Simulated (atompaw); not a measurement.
**Scattering properties, PAW (atompaw) potential for magnesium (Mg)**

| Item | Value |
| --- | --- |
| Element | Mg (Z = 12) |
| Generator | atompaw 4.2.0.5 |
| Type | PAW |
| Functional | PBEsol |
| Relativity | scalar-relativistic |
| Frozen core | [He] |
| Valence charge | 10 |
| Reference configuration | 2s2 2p6 3s2 3p0 |
| Partial waves | 2s (bound): rc 0.70 bohr; 3s (bound): rc 1.15 bohr; 2p (bound): rc 0.80 bohr; 3p (bound, empty): rc 1.15 bohr |
| Local potential | bessel scheme, radius 1.10 bohr |
| Core correction | smooth core density matched at 1.10 bohr |
| Augmentation charge | sinc compensation charge, radius 1.10 bohr; PAW radius 1.15 bohr; waves and projectors: custom rrkj vanderbiltortho |

The phase is arctan(r·u′/u) with u = r·R(r), unwrapped; energies in Ry, scanned from -8 to 5 Ry. A pole is an energy at which the radial function vanishes at the test radius. The pseudo phase is shifted by a multiple of π to meet the all-electron one at the reference energy, and phase errors are pseudo minus all-electron; the curves can meet again beyond the range given. Levels narrower than the energy grid can be missing from the lists of poles.

| channel | radius (bohr) | reference energy (Ry) | poles, all-electron | poles, pseudo | unbroken range about the reference energy with phases within 0.05 rad | phase error 1 Ry above the reference energy (rad) |
| --- | --- | --- | --- | --- | --- | --- |
| s | 1.16 | -0.34 | -4.13 | -4.13 | the whole range | +0.000 |
| p | 1.16 | -0.10 | -1.89 | -1.89 | the whole range | +0.000 |

Phases in the s channel:

```json
{"E (Ry)": "-8.00", "all-electron": "0.828", "pseudo": "0.829"}
{"E (Ry)": "-7.76", "all-electron": "0.732", "pseudo": "0.732"}
{"E (Ry)": "-7.52", "all-electron": "0.601", "pseudo": "0.601"}
{"E (Ry)": "-7.28", "all-electron": "0.419", "pseudo": "0.420"}
{"E (Ry)": "-7.04", "all-electron": "0.171", "pseudo": "0.172"}
{"E (Ry)": "-6.80", "all-electron": "-0.141", "pseudo": "-0.140"}
{"E (Ry)": "-6.56", "all-electron": "-0.472", "pseudo": "-0.471"}
{"E (Ry)": "-6.32", "all-electron": "-0.760", "pseudo": "-0.760"}
{"E (Ry)": "-6.08", "all-electron": "-0.980", "pseudo": "-0.980"}
{"E (Ry)": "-5.84", "all-electron": "-1.139", "pseudo": "-1.139"}
{"E (Ry)": "-5.60", "all-electron": "-1.254", "pseudo": "-1.254"}
{"E (Ry)": "-5.36", "all-electron": "-1.341", "pseudo": "-1.341"}
{"E (Ry)": "-5.12", "all-electron": "-1.407", "pseudo": "-1.407"}
{"E (Ry)": "-4.88", "all-electron": "-1.460", "pseudo": "-1.460"}
{"E (Ry)": "-4.64", "all-electron": "-1.502", "pseudo": "-1.502"}
{"E (Ry)": "-4.40", "all-electron": "-1.537", "pseudo": "-1.537"}
{"E (Ry)": "-4.16", "all-electron": "-1.567", "pseudo": "-1.567"}
{"E (Ry)": "-3.92", "all-electron": "-1.593", "pseudo": "-1.593"}
{"E (Ry)": "-3.68", "all-electron": "-1.616", "pseudo": "-1.616"}
{"E (Ry)": "-3.44", "all-electron": "-1.636", "pseudo": "-1.636"}
{"E (Ry)": "-3.20", "all-electron": "-1.654", "pseudo": "-1.654"}
{"E (Ry)": "-2.96", "all-electron": "-1.670", "pseudo": "-1.670"}
{"E (Ry)": "-2.72", "all-electron": "-1.685", "pseudo": "-1.685"}
{"E (Ry)": "-2.48", "all-electron": "-1.700", "pseudo": "-1.700"}
{"E (Ry)": "-2.24", "all-electron": "-1.713", "pseudo": "-1.713"}
{"E (Ry)": "-2.00", "all-electron": "-1.726", "pseudo": "-1.726"}
{"E (Ry)": "-1.76", "all-electron": "-1.738", "pseudo": "-1.738"}
{"E (Ry)": "-1.52", "all-electron": "-1.749", "pseudo": "-1.749"}
{"E (Ry)": "-1.28", "all-electron": "-1.761", "pseudo": "-1.761"}
{"E (Ry)": "-1.04", "all-electron": "-1.772", "pseudo": "-1.772"}
{"E (Ry)": "-0.80", "all-electron": "-1.782", "pseudo": "-1.782"}
{"E (Ry)": "-0.56", "all-electron": "-1.793", "pseudo": "-1.793"}
{"E (Ry)": "-0.32", "all-electron": "-1.804", "pseudo": "-1.804"}
{"E (Ry)": "-0.08", "all-electron": "-1.815", "pseudo": "-1.815"}
{"E (Ry)": "0.16", "all-electron": "-1.826", "pseudo": "-1.826"}
{"E (Ry)": "0.40", "all-electron": "-1.837", "pseudo": "-1.837"}
{"E (Ry)": "0.64", "all-electron": "-1.848", "pseudo": "-1.848"}
{"E (Ry)": "0.88", "all-electron": "-1.859", "pseudo": "-1.859"}
{"E (Ry)": "1.12", "all-electron": "-1.871", "pseudo": "-1.871"}
{"E (Ry)": "1.36", "all-electron": "-1.883", "pseudo": "-1.883"}
{"E (Ry)": "1.60", "all-electron": "-1.895", "pseudo": "-1.895"}
{"E (Ry)": "1.84", "all-electron": "-1.908", "pseudo": "-1.908"}
{"E (Ry)": "2.08", "all-electron": "-1.922", "pseudo": "-1.922"}
{"E (Ry)": "2.32", "all-electron": "-1.936", "pseudo": "-1.936"}
{"E (Ry)": "2.56", "all-electron": "-1.951", "pseudo": "-1.950"}
{"E (Ry)": "2.80", "all-electron": "-1.967", "pseudo": "-1.966"}
{"E (Ry)": "3.04", "all-electron": "-1.983", "pseudo": "-1.983"}
{"E (Ry)": "3.28", "all-electron": "-2.001", "pseudo": "-2.000"}
{"E (Ry)": "3.52", "all-electron": "-2.020", "pseudo": "-2.019"}
{"E (Ry)": "3.76", "all-electron": "-2.040", "pseudo": "-2.039"}
{"E (Ry)": "4.00", "all-electron": "-2.062", "pseudo": "-2.061"}
{"E (Ry)": "4.24", "all-electron": "-2.086", "pseudo": "-2.084"}
{"E (Ry)": "4.48", "all-electron": "-2.111", "pseudo": "-2.110"}
{"E (Ry)": "4.72", "all-electron": "-2.139", "pseudo": "-2.137"}
{"E (Ry)": "4.96", "all-electron": "-2.169", "pseudo": "-2.167"}
```

Time and hardware: the atompaw run behind this took 1.5 s of wall time on one thread (processor not recorded).
